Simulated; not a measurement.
## Molecular dynamics of F$_{4}$H$_{4}$OW

input.yaml

```yaml
crystal:
  periodic: [false, false, false]
  atoms:
    - { symbol: W, position_ang: [0.111934, 0.166466, -0.072163] }
    - { symbol: H, position_ang: [0.453398, -0.532078, 1.678962] }
    - { symbol: H, position_ang: [1.713859, -0.31527, 0.206936] }
    - { symbol: F, position_ang: [-0.272378, 1.76106, -0.958882] }
    - { symbol: F, position_ang: [-1.469938, 0.48002, 0.911197] }
    - { symbol: F, position_ang: [-0.517039, -1.58129, -0.143749] }
    - { symbol: F, position_ang: [0.743367, -0.287055, -1.779836] }
    - { symbol: O, position_ang: [0.909321, 1.56108, 1.270638] }
    - { symbol: H, position_ang: [1.85284, 1.75995, 1.162677] }
    - { symbol: H, position_ang: [0.751136, 0.363317, 1.812622] }
basis:
  gaussian: { orbitals: def2-SVP }
hamiltonian:
  xc: b3lyp
  dispersion: d4
md:
  timestep: 0.5
  n_steps: 200
  ensemble: nve
  temperature: 100.0
  initial_velocities: maxwell_boltzmann
  seed: 10638
```

Run as:

```bash
$ dft run input.yaml --threads 4 --pin off --max-ram 5120MiB --backend cpu --events-out ev --progress --plain --runs-dir out
```

It starts at the highest image of a converged band. Of that band: The profile has 2 maxima (images 1, 3) with wells between them (image 2): this band takes more than one step, which may be the mechanism or a detour left from its start path. Neighbouring images differ by up to 1.2 eV, so the band resolves the path poorly. A vibrational analysis at the climbing image gives one clearly imaginary mode, 1196i cm⁻¹: a first-order saddle point.

Output, in part (step lines, the closing report, with atoms numbered from 0):

```
md step     0: t =     0.00 fs  T =   100.0 K  F+E_penalty+E_count = -14799.33624803 eV  E_kin = 0.103408 eV  conserved = -14799.23284003 eV  (31 SCF iters)
[... lines left out ...]
Total energy: -14799.89173907 eV, -543.8859896838 hartree
Atom 0 at     0.059928     0.016107    -0.176947 Å, force     0.788184     0.550996    -1.000121 eV/Å
Atom 1 at     0.795329    -0.513739     1.138578 Å, force     0.547887    -0.610402     1.344422 eV/Å
Atom 2 at     1.770265     0.201763    -0.111839 Å, force    -0.731677    -0.089669     0.080115 eV/Å
Atom 3 at     0.141027     1.812336    -0.555692 Å, force     0.033377     0.971833    -0.582141 eV/Å
Atom 4 at    -1.144538     0.693605     1.109882 Å, force    -0.083176    -0.575419    -0.106588 eV/Å
Atom 5 at    -0.686254    -1.686418    -0.253719 Å, force    -0.095850     0.056590    -0.046638 eV/Å
Atom 6 at     0.647335    -0.320976    -1.953131 Å, force    -0.477233    -0.127942     0.377150 eV/Å
Atom 7 at     1.021031     2.836043     2.077536 Å, force    -1.725525     0.287451     1.432396 eV/Å
Atom 8 at     0.733829     3.455315     1.391899 Å, force     0.129810    -0.047112    -0.232700 eV/Å
Atom 9 at     0.258157     2.947680     2.741031 Å, force     1.614202    -0.416325    -1.265894 eV/Å
Dipole moment:    -0.215707     0.212657     0.170916 e Å
```

The steps, from the saved trajectory:

```json
{"time (fs)": "0.0", "T (K)": "100", "potential energy less start (eV)": "0.000", "conserved less start (meV/atom)": "0.00"}
{"time (fs)": "3.0", "T (K)": "75", "potential energy less start (eV)": "0.026", "conserved less start (meV/atom)": "0.04"}
{"time (fs)": "6.0", "T (K)": "67", "potential energy less start (eV)": "0.035", "conserved less start (meV/atom)": "0.05"}
{"time (fs)": "9.0", "T (K)": "109", "potential energy less start (eV)": "-0.009", "conserved less start (meV/atom)": "0.02"}
{"time (fs)": "12.0", "T (K)": "227", "potential energy less start (eV)": "-0.131", "conserved less start (meV/atom)": "0.05"}
{"time (fs)": "15.0", "T (K)": "395", "potential energy less start (eV)": "-0.305", "conserved less start (meV/atom)": "-0.01"}
{"time (fs)": "18.0", "T (K)": "600", "potential energy less start (eV)": "-0.520", "conserved less start (meV/atom)": "-0.24"}
{"time (fs)": "21.0", "T (K)": "549", "potential energy less start (eV)": "-0.463", "conserved less start (meV/atom)": "0.09"}
{"time (fs)": "24.0", "T (K)": "795", "potential energy less start (eV)": "-0.720", "conserved less start (meV/atom)": "-0.16"}
{"time (fs)": "27.0", "T (K)": "824", "potential energy less start (eV)": "-0.750", "conserved less start (meV/atom)": "-0.21"}
{"time (fs)": "30.0", "T (K)": "723", "potential energy less start (eV)": "-0.643", "conserved less start (meV/atom)": "0.08"}
{"time (fs)": "33.0", "T (K)": "824", "potential energy less start (eV)": "-0.749", "conserved less start (meV/atom)": "-0.06"}
{"time (fs)": "36.0", "T (K)": "851", "potential energy less start (eV)": "-0.778", "conserved less start (meV/atom)": "-0.15"}
{"time (fs)": "39.0", "T (K)": "855", "potential energy less start (eV)": "-0.781", "conserved less start (meV/atom)": "-0.01"}
{"time (fs)": "42.0", "T (K)": "893", "potential energy less start (eV)": "-0.820", "conserved less start (meV/atom)": "0.04"}
{"time (fs)": "45.0", "T (K)": "945", "potential energy less start (eV)": "-0.875", "conserved less start (meV/atom)": "-0.11"}
{"time (fs)": "48.0", "T (K)": "967", "potential energy less start (eV)": "-0.897", "conserved less start (meV/atom)": "-0.03"}
{"time (fs)": "51.0", "T (K)": "959", "potential energy less start (eV)": "-0.888", "conserved less start (meV/atom)": "0.04"}
{"time (fs)": "54.0", "T (K)": "951", "potential energy less start (eV)": "-0.881", "conserved less start (meV/atom)": "-0.09"}
{"time (fs)": "57.0", "T (K)": "885", "potential energy less start (eV)": "-0.812", "conserved less start (meV/atom)": "-0.04"}
{"time (fs)": "60.0", "T (K)": "780", "potential energy less start (eV)": "-0.703", "conserved less start (meV/atom)": "0.07"}
{"time (fs)": "63.0", "T (K)": "814", "potential energy less start (eV)": "-0.739", "conserved less start (meV/atom)": "-0.08"}
{"time (fs)": "66.0", "T (K)": "777", "potential energy less start (eV)": "-0.701", "conserved less start (meV/atom)": "-0.04"}
{"time (fs)": "69.0", "T (K)": "704", "potential energy less start (eV)": "-0.623", "conserved less start (meV/atom)": "0.10"}
{"time (fs)": "72.0", "T (K)": "778", "potential energy less start (eV)": "-0.702", "conserved less start (meV/atom)": "-0.04"}
{"time (fs)": "75.0", "T (K)": "736", "potential energy less start (eV)": "-0.658", "conserved less start (meV/atom)": "-0.03"}
{"time (fs)": "78.0", "T (K)": "722", "potential energy less start (eV)": "-0.642", "conserved less start (meV/atom)": "0.06"}
{"time (fs)": "81.0", "T (K)": "756", "potential energy less start (eV)": "-0.678", "conserved less start (meV/atom)": "0.00"}
{"time (fs)": "84.0", "T (K)": "716", "potential energy less start (eV)": "-0.637", "conserved less start (meV/atom)": "0.00"}
{"time (fs)": "87.0", "T (K)": "783", "potential energy less start (eV)": "-0.707", "conserved less start (meV/atom)": "-0.03"}
{"time (fs)": "90.0", "T (K)": "729", "potential energy less start (eV)": "-0.650", "conserved less start (meV/atom)": "0.03"}
{"time (fs)": "93.0", "T (K)": "693", "potential energy less start (eV)": "-0.613", "conserved less start (meV/atom)": "-0.01"}
{"time (fs)": "96.0", "T (K)": "763", "potential energy less start (eV)": "-0.687", "conserved less start (meV/atom)": "-0.13"}
{"time (fs)": "99.0", "T (K)": "644", "potential energy less start (eV)": "-0.562", "conserved less start (meV/atom)": "0.01"}
```

All steps were run. The conserved energy stayed within 0.24 meV per atom of its start (net change -0.051 meV per atom), so the integration is sound. The system heated up, since it started high on the potential surface and ran downhill. A run of 0.1 ps of so small a system gives no equilibrium averages. The orbitals stay closed-shell, which can raise the energy where a bond breaks towards radicals; this wasn't checked here.

The step under study would form W1–O8, H2–H10 and break W1–H2, O8–H10. These pairs go: W1–O8 2.09 → 3.74 Å, H2–H10 0.95 → 3.85 Å, W1–H2 1.92 → 1.60 Å, O8–H10 1.32 → 1.02 Å. In the last frame they stand as before the step (other bonds may differ from the relaxed reactants and products). Also parted: W1–H10 2.00 → 4.14 Å. It ends as F4H2W + H2O. Pairs count as bonded within 1.25 times the sum of covalent radii (0.12 Å more for H–H).

Last frame:

```xyz
10
Properties=species:S:1:pos:R:3
W 0.060 0.016 -0.177
H 0.795 -0.514 1.139
H 1.770 0.202 -0.112
F 0.141 1.812 -0.556
F -1.145 0.694 1.110
F -0.686 -1.686 -0.254
F 0.647 -0.321 -1.953
O 1.021 2.836 2.078
H 0.734 3.455 1.392
H 0.258 2.948 2.741
```

The run took 8.4 min on 4 threads of Arm Neoverse V1, with other jobs on the host, peak memory 0.31 GiB.
